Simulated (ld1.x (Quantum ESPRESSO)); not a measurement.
Building the TM semilocal potential for zinc (LDA (PZ), scalar-relativistic).

ld1.x (Quantum ESPRESSO) 7.5 was run on this input:

```
&input
   title='Zn', zed=30., rel=1, dft='PZ', iswitch=3,
   config='[Ar] 3d9 4s0 4p0',
   nld=3, rlderiv=2.00, eminld=-11.0, emaxld=5.0, deld=0.04
 /
 &inputp
   pseudotype=1, tm=.true., lloc=2,
   nlcc=.false.,
   file_pseudopw='Zn.pp', file_wfcaegen='ae.wfc', file_wfcncgen='nc.wfc'
 /
3
4S  1  0   0.00   0.00  1.85  1.85  0.0
3P  2  1   6.00   0.00  0.75  0.75  0.0
3D  3  2   9.00   0.00  0.70  0.70  0.0
 &test
   configts(1)='3p6 3d9 4s0 4p0'
 /
```

Command:

```bash
ld1.x < Zn.in > Zn.out
```

The program printed (shortened: banner, matrices, multipoles, cross overlaps and the repeated all-electron block are left out):

```
Program LD1 v.7.5
     --------------------------- All-electron run ----------------------------

     Zn
     scalar relativistic calculation

     atomic number is 30.00
     dft =PZ   lsd =0 sic =0 latt =0  beta=0.20 tr2=1.0E-14
     Exchange-correlation= PZ
                           (   1   1   0   0   0   0   0)
     mesh =1201 r(mesh) =  99.36527 a.u. xmin = -7.00 dx = 0.01250
     1 Ry =  13.60569312 eV, c = 137.03599908

     n l     nl                  e(Ry)          e(Ha)          e(eV)
     1 0     1S 1( 2.00)      -701.9027      -350.9514     -9549.8732
     2 0     2S 1( 2.00)       -88.1123       -44.0562     -1198.8293
     2 1     2P 1( 6.00)       -76.8870       -38.4435     -1046.1016
     3 0     3S 1( 2.00)       -12.5335        -6.2668      -170.5274
     3 1     3P 1( 6.00)        -9.1861        -4.5931      -124.9835
     3 2     3D 1( 9.00)        -3.7532        -1.8766       -51.0644
     4 0     4S 1( 0.00)        -2.6220        -1.3110       -35.6742
     4 1     4P 1( 0.00)        -1.9556        -0.9778       -26.6069

     final scf error:  7.9E-15 reached in  32 iterations

     Etot =   -3581.498312 Ry,   -1790.749156 Ha,  -48728.766951 eV

     Ekin =    3637.297563 Ry,    1818.648781 Ha,   49487.954435 eV
     Encl =   -8553.665699 Ry,   -4276.832850 Ha, -116378.550583 eV
     Eh   =    1470.063222 Ry,     735.031611 Ha,   20001.229072 eV
     Exc  =    -135.193397 Ry,     -67.596699 Ha,   -1839.399875 eV

     normalization and overlap integrals

     s(1S/1S) =  1.000000  <r> =   0.0504  <r2> =    0.0034  r(max) =   0.0329
     s(2S/2S) =  1.000000  <r> =   0.2266  <r2> =    0.0606  r(max) =   0.1894
     s(2P/2P) =  1.000000  <r> =   0.1985  <r2> =    0.0483  r(max) =   0.1513
     s(3S/3S) =  1.000000  <r> =   0.6789  <r2> =    0.5322  r(max) =   0.5908
     s(3P/3P) =  1.000000  <r> =   0.7072  <r2> =    0.5895  r(max) =   0.5908
     s(3D/3D) =  1.000000  <r> =   0.8200  <r2> =    0.8587  r(max) =   0.5550
     s(4S/4S) =  1.000000  <r> =   1.9892  <r2> =    4.4729  r(max) =   1.7530
     s(4P/4P) =  1.000000  <r> =   2.3043  <r2> =    6.0321  r(max) =   2.0113

     ------------------------ End of All-electron run ------------------------

     --------------------- Generating NC pseudopotential ---------------------

      Generating local pot.: lloc=2, matching radius rcloc =   0.7000

      Wfc   4S  rcut= 1.866  Using Troullier-Martins method

      Wfc   3P  rcut= 0.759  Using Troullier-Martins method

     ------------------- End of pseudopotential generation -------------------

     Computing logarithmic derivative in   1.99885
     Computing logarithmic derivative in   1.99885
     Computing the partial wave expansion
     R is outside the sphere for l=    0 j= 0.00
     R is outside the sphere for l=    1 j= 0.00
       no projector for channel:   2

     ---------------------- Testing the pseudopotential ----------------------

     Zn
     scalar relativistic calculation

     atomic number is 30.00   valence charge is 18.00
     dft =PZ   lsd =0 sic =0 latt =0  beta=0.20 tr2=1.0E-14
     mesh =1201 r(mesh) =  99.36527 xmin = -7.00 dx = 0.01250

     n l     nl             e AE (Ry)        e PS (Ry)    De AE-PS (Ry)
     2 1     3P   1( 6.00)       -9.18612       -9.18634        0.00022
     3 2     3D   1( 9.00)       -3.75316       -3.75306       -0.00011
     1 0     4S   1( 0.00)       -2.62200       -2.62201        0.00001
     3 1     4P   1( 0.00)       -1.95557       -1.95867        0.00309

     eps = 1.9E-15  iter = 22

     Etot =   -3581.498312 Ry,   -1790.749156 Ha,  -48728.766951 eV
     Etotps =  -344.171058 Ry,    -172.085529 Ha,   -4682.685790 eV

     Ekin =     274.340159 Ry,     137.170080 Ha,    3732.588020 eV
     Encl =    -892.366325 Ry,    -446.183162 Ha,  -12141.262367 eV
     Ehrt =     265.492530 Ry,     132.746265 Ha,    3612.209886 eV
     Ecxc =     -32.175527 Ry,     -16.087764 Ha,    -437.770352 eV
     Epseu=      40.538105 Ry,      20.269053 Ha,     551.549023 eV

     ---------------------- End of pseudopotential test ----------------------
```

Generation and configuration tests took about 1.7 s on one core of a shared server CPU.

Transferability test of the new file with ld1.x, input:

```
&input
   title='Zn', zed=30., rel=1, dft='PZ', iswitch=2,
   config='[Ar] 3d9 4s0 4p0'
 /
 &test
   file_pseudo='Zn.pp', nconf=10,
   configts(1)='3p6 3d9 4s0 4p0',
   configts(2)='3p6 3d10 4s2 4p0',
   configts(3)='3p6 3d10 4s1 4p0',
   configts(4)='3p6 3d10 4s0 4p0',
   configts(5)='3p6 3d10 4s0 4p2',
   configts(6)='3p6 3d9 4s2 4p0',
   configts(7)='3p6 3d10 4s0 4p1',
   configts(8)='3p6 3d10 4s1.5 4p0',
   configts(9)='3p6 3d9 4s0 4p0', lsdts(9)=1,
   configts(10)='3p6 3d10 4s1 4p0', lsdts(10)=1
 /
```

```bash
ld1.x < Zn.test.in > Zn.test.out
```

Pseudopotential blocks of its output, shortened (energy terms left out):

```
     ---------------------- Testing the pseudopotential ----------------------

     n l     nl             e AE (Ry)        e PS (Ry)    De AE-PS (Ry)
     2 1     3P   1( 6.00)       -9.18612       -9.18634        0.00022
     3 2     3D   1( 9.00)       -3.75316       -3.75306       -0.00011
     1 0     4S   1( 0.00)       -2.62200       -2.62201        0.00001
     3 1     4P   1( 0.00)       -1.95557       -1.95867        0.00309

     eps = 4.3E-16  iter = 20

     Etot =   -3581.498312 Ry,   -1790.749156 Ha,  -48728.766951 eV
     Etotps =  -344.171058 Ry,    -172.085529 Ha,   -4682.685797 eV

     ---------------------- End of pseudopotential test ----------------------

          ---------------------- Testing the pseudopotential ----------------------

     n l     nl             e AE (Ry)        e PS (Ry)    De AE-PS (Ry)
     2 1     3P   1( 6.00)       -6.11955       -6.12504        0.00549  !
     3 2     3D   1(10.00)       -0.76600       -0.77022        0.00421
     1 0     4S   1( 2.00)       -0.45758       -0.46020        0.00262
     3 1     4P   1( 0.00)       -0.09070       -0.09008       -0.00062

     eps = 4.9E-15  iter = 19

     Etot =   -3586.632149 Ry,   -1793.316075 Ha,  -48798.616369 eV
     Etotps =  -349.314373 Ry,    -174.657187 Ha,   -4752.664168 eV
     dEtot_ae =      -5.133838 Ry
     dEtot_ps =      -5.143315 Ry,   Delta E=       0.009478 Ry

     ---------------------- End of pseudopotential test ----------------------

          ---------------------- Testing the pseudopotential ----------------------

     n l     nl             e AE (Ry)        e PS (Ry)    De AE-PS (Ry)
     2 1     3P   1( 6.00)       -6.83712       -6.83989        0.00278
     3 2     3D   1(10.00)       -1.47867       -1.48125        0.00258
     1 0     4S   1( 1.00)       -1.05453       -1.05943        0.00490
     3 1     4P   1( 0.00)       -0.58792       -0.58827        0.00035

     eps = 8.8E-16  iter = 24

     Etot =   -3585.883189 Ry,   -1792.941594 Ha,  -48788.426244 eV
     Etotps =  -348.561609 Ry,    -174.280804 Ha,   -4742.422285 eV
     dEtot_ae =      -4.384877 Ry
     dEtot_ps =      -4.390551 Ry,   Delta E=       0.005674 Ry

     ---------------------- End of pseudopotential test ----------------------

          ---------------------- Testing the pseudopotential ----------------------

     n l     nl             e AE (Ry)        e PS (Ry)    De AE-PS (Ry)
     2 1     3P   1( 6.00)       -7.66275       -7.65978       -0.00297
     3 2     3D   1(10.00)       -2.29479       -2.29328       -0.00151
     1 0     4S   1( 0.00)       -1.70832       -1.71636        0.00803  !
     3 1     4P   1( 0.00)       -1.15374       -1.15573        0.00199

     eps = 1.2E-15  iter = 18

     Etot =   -3584.503714 Ry,   -1792.251857 Ha,  -48769.657528 eV
     Etotps =  -347.175661 Ry,    -173.587831 Ha,   -4723.565509 eV
     dEtot_ae =      -3.005402 Ry
     dEtot_ps =      -3.004603 Ry,   Delta E=      -0.000799 Ry

     ---------------------- End of pseudopotential test ----------------------

          ---------------------- Testing the pseudopotential ----------------------

     n l     nl             e AE (Ry)        e PS (Ry)    De AE-PS (Ry)
     2 1     3P   1( 6.00)       -6.41868       -6.41492       -0.00376
     3 2     3D   1(10.00)       -1.05773       -1.05481       -0.00292
     1 0     4S   1( 0.00)       -0.64255       -0.64775        0.00520  !
     3 1     4P   1( 2.00)       -0.22041       -0.22062        0.00021

     eps = 9.1E-15  iter = 15

     Etot =   -3585.841724 Ry,   -1792.920862 Ha,  -48787.862086 eV
     Etotps =  -348.515710 Ry,    -174.257855 Ha,   -4741.797805 eV
     dEtot_ae =      -4.343412 Ry
     dEtot_ps =      -4.344652 Ry,   Delta E=       0.001240 Ry

     ---------------------- End of pseudopotential test ----------------------

          ---------------------- Testing the pseudopotential ----------------------

     n l     nl             e AE (Ry)        e PS (Ry)    De AE-PS (Ry)
     2 1     3P   1( 6.00)       -7.36821       -7.38803        0.01982  !
     3 2     3D   1( 9.00)       -1.95762       -1.97405        0.01644  !
     1 0     4S   1( 2.00)       -1.19109       -1.19059       -0.00049
     3 1     4P   1( 0.00)       -0.67669       -0.67895        0.00226

     eps = 5.6E-15  iter = 17

     Etot =   -3585.294081 Ry,   -1792.647041 Ha,  -48780.411025 eV
     Etotps =  -347.966109 Ry,    -173.983055 Ha,   -4734.320099 eV
     dEtot_ae =      -3.795769 Ry
     dEtot_ps =      -3.795051 Ry,   Delta E=      -0.000718 Ry

     ---------------------- End of pseudopotential test ----------------------

          ---------------------- Testing the pseudopotential ----------------------

     n l     nl             e AE (Ry)        e PS (Ry)    De AE-PS (Ry)
     2 1     3P   1( 6.00)       -6.97112       -6.96781       -0.00331
     3 2     3D   1(10.00)       -1.60833       -1.60605       -0.00228
     1 0     4S   1( 0.00)       -1.13704       -1.14336        0.00632  !
     3 1     4P   1( 1.00)       -0.65816       -0.65905        0.00089

     eps = 7.0E-15  iter = 19

     Etot =   -3585.411066 Ry,   -1792.705533 Ha,  -48782.002680 eV
     Etotps =  -348.084485 Ry,    -174.042243 Ha,   -4735.930685 eV
     dEtot_ae =      -3.912754 Ry
     dEtot_ps =      -3.913427 Ry,   Delta E=       0.000673 Ry

     ---------------------- End of pseudopotential test ----------------------

          ---------------------- Testing the pseudopotential ----------------------

     n l     nl             e AE (Ry)        e PS (Ry)    De AE-PS (Ry)
     2 1     3P   1( 6.00)       -6.46253       -6.46703        0.00450
     3 2     3D   1(10.00)       -1.10705       -1.11074        0.00369
     1 0     4S   1( 1.50)       -0.74555       -0.74926        0.00371
     3 1     4P   1( 0.00)       -0.32517       -0.32497       -0.00020

     eps = 6.6E-15  iter = 19

     Etot =   -3586.332407 Ry,   -1793.166204 Ha,  -48794.538173 eV
     Etotps =  -349.013017 Ry,    -174.506509 Ha,   -4748.564006 eV
     dEtot_ae =      -4.834096 Ry
     dEtot_ps =      -4.841959 Ry,   Delta E=       0.007863 Ry

     ---------------------- End of pseudopotential test ----------------------

          ---------------------- Testing the pseudopotential ----------------------

     n l     nl             e AE (Ry)        e PS (Ry)    De AE-PS (Ry)
     2 1     3P   1( 3.00)       -9.22641       -9.23704        0.01063  !
     3 2     3D   1( 5.00)       -3.79130       -3.80001        0.00871  !
     1 0     4S   1( 0.00)       -2.63245       -2.63151       -0.00094
     3 1     4P   1( 0.00)       -1.96320       -1.96683        0.00363
     2 1     3P   2( 3.00)       -9.14177       -9.13008       -0.01169  !
     3 2     3D   2( 4.00)       -3.71136       -3.70113       -0.01024  !
     1 0     4S   2( 0.00)       -2.61059       -2.61162        0.00103
     3 1     4P   2( 0.00)       -1.94721       -1.94968        0.00246

     eps = 2.2E-15  iter = 24

     Etot =   -3581.518294 Ry,   -1790.759147 Ha,  -48729.038816 eV
     Etotps =  -344.195777 Ry,    -172.097888 Ha,   -4683.022113 eV
     dEtot_ae =      -0.019982 Ry
     dEtot_ps =      -0.024719 Ry,   Delta E=       0.004737 Ry

     ---------------------- End of pseudopotential test ----------------------

          ---------------------- Testing the pseudopotential ----------------------

     n l     nl             e AE (Ry)        e PS (Ry)    De AE-PS (Ry)
     2 1     3P   1( 3.00)       -6.83491       -6.83605        0.00114
     3 2     3D   1( 5.00)       -1.48160       -1.48318        0.00158
     1 0     4S   1( 1.00)       -1.08507       -1.09063        0.00555  !
     3 1     4P   1( 0.00)       -0.61408       -0.61448        0.00040
     2 1     3P   2( 3.00)       -6.83131       -6.83555        0.00424
     3 2     3D   2( 5.00)       -1.46749       -1.47089        0.00340
     1 0     4S   2( 0.00)       -1.00933       -1.01332        0.00399
     3 1     4P   2( 0.00)       -0.54694       -0.54701        0.00007

     eps = 5.5E-15  iter = 20

     Etot =   -3585.901422 Ry,   -1792.950711 Ha,  -48788.674322 eV
     Etotps =  -348.580226 Ry,    -174.290113 Ha,   -4742.675584 eV
     dEtot_ae =      -4.403111 Ry
     dEtot_ps =      -4.409168 Ry,   Delta E=       0.006057 Ry

     ---------------------- End of pseudopotential test ----------------------
```
